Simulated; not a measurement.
Species: In III. Configuration: [Ar] 3d10 4s2 4p5 4d10 5s1 6s1 (not the ground configuration). Calculated with a radial shooting solver on a logarithmic mesh with Libxc functionals: scalar-relativistic Kohn-Sham, PBE, spin-unpolarised, spherical densities, finite nucleus; Fermi nuclear charge, rms radius 4.6156 fm.

Local quantities along the radius. ELF = 1/(1 + alpha^2) is the electron localisation function; alpha = (tau - tau_W)/tau_unif compares the Pauli kinetic energy density with that of the uniform gas. tau is taken from the large components.

```
   r/bohr * ELF (the largest magnitude, 1, reaches the edge; | marks zero)
 0.001026 |                                                      *
 0.001391 |                                                      *
 0.001885 |                                                      *
 0.002554 |                                                      *
 0.003461 |                                                      *
 0.004691 |                                                      *
 0.006358 |                                                      *
 0.008616 |                                                      *
  0.01168 |                                                      *
  0.01583 |                                                     *
  0.02145 |                                                 *
  0.02907 |                                   *
   0.0394 |                  *
  0.05339 |                    *
  0.07236 |                                   *
  0.09807 |                                         *
    0.134 |                           *
   0.1816 |                 *
   0.2461 |                                  *
   0.3335 |                                         *
    0.452 |                     *
   0.6126 |             *
   0.8302 |                                      *
    1.125 |                                   *
    1.525 |                    *
    2.067 |         *
    2.801 |*
    3.796 | *
    5.144 |                                                   *
    6.972 |                                                      *
    9.449 |                                                      *
```

On this mesh the ELF has minima near r = 0.046, 0.18, 0.53, 3.3 bohr, which separate the shells, and maxima near 0.098 (0.75), 0.33 (0.76), 0.97 (0.73).

The run behind this took 0.17 s on one thread of Intel Xeon Platinum 8259CL. The host was shared with other jobs, which can slow a run.
